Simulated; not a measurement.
Reactions of `[NH2][Zr]([NH2])([Cl])[Cl]`.

Gas-phase electronic energies from the program, PBE0-D4/def2-TZVP geometries. CCSD(T)/CBS is the MP2 limit (def2-TZVPP, def2-QZVPP) plus CCSD(T) − MP2 in def2-TZVPP, frozen cores. This one scheme is used for every species. Functionals use def2-TZVPP. def2 core potentials past Kr. For Zr outer-core shells are correlated without core-valence functions, which leaves a few kJ/mol of doubt a bond. Each species was taken in one conformer, which may not be the lowest.

```tsv
reaction	PBE0-D4 (eV)	CCSD(T)/CBS(def2) (eV)
`[NH2][Zr]([NH2])([Cl])[Cl]` + `OCB(O)O` → `[NH2][Zr]([OH])([Cl])[Cl]` + `NCB(O)O`	-0.87	-0.88
`[NH2][Zr]([NH2])([Cl])[Cl]` + H₂O → `[NH2][Zr]([OH])([Cl])[Cl]` + NH₃	-0.70	-0.70
`[NH2][Zr]([NH2])([Cl])[Cl]` + H–F → `[NH2][Zr]([F])([Cl])[Cl]` + NH₃	-1.14	-1.09
`[NH2][Zr]([NH2])([Cl])[Cl]` + `OBCl` → `[NH2][Zr]([Cl])([Cl])[Cl]` + `NBO`	-1.18	-1.16
`[NH2][Zr]([NH2])([Cl])[Cl]` + `C=N[SiH](O)F` → `[NH2][Zr]([F])([Cl])[Cl]` + `C=N[SiH](N)O`	-0.25	-0.17
`[NH2][Zr]([NH2])([Cl])[Cl]` + `NC[SiH2]F` → `[NH2][Zr]([F])([Cl])[Cl]` + `NC[SiH2]N`	-0.30	-0.21
`[NH2][Zr]([NH2])([Cl])[Cl]` + HCl → `[NH2][Zr]([Cl])([Cl])[Cl]` + NH₃	-0.99	-0.98
`[NH2][Zr]([NH2])([Cl])[Cl]` + `CC(O)(O)F` → `[CH3][Zr]([NH2])([NH2])[Cl]` + `OC(O)(F)Cl`	2.69	2.76
`[NH2][Zr]([NH2])([Cl])[Cl]` + CH₄ → `[CH3][Zr]([NH2])([NH2])[Cl]` + HCl	2.30	2.28
`[NH2][Zr]([NH2])([Cl])[Cl]` + `CO[Si](C)(O)F` → `[NH2][Zr]([OH])([Cl])[Cl]` + `CO[Si](C)(N)F`	-0.23	-0.22
```

Largest T1 diagnostic: 0.016, for `[NH2][Zr]([F])([Cl])[Cl]`.

Wall-clock times of runs on species here (2 to 14 atoms): PBE0-D4/def2-TZVPP single point (22 runs), 0.15 to 22 s each on 2 to 4 threads, plus one NVIDIA H100 GPU for 3 of the runs; PBE0-D4/def2-TZVP vibrational analysis (15 runs), 0.8 s to 6.9 min each on 2 to 4 threads, plus one NVIDIA H100 GPU for 2 of the runs. They ran on various AMD EPYC, Arm Neoverse and Intel Xeon processors (where recorded). Some hosts and some GPUs were shared, so the times are rough. The program was a development build.
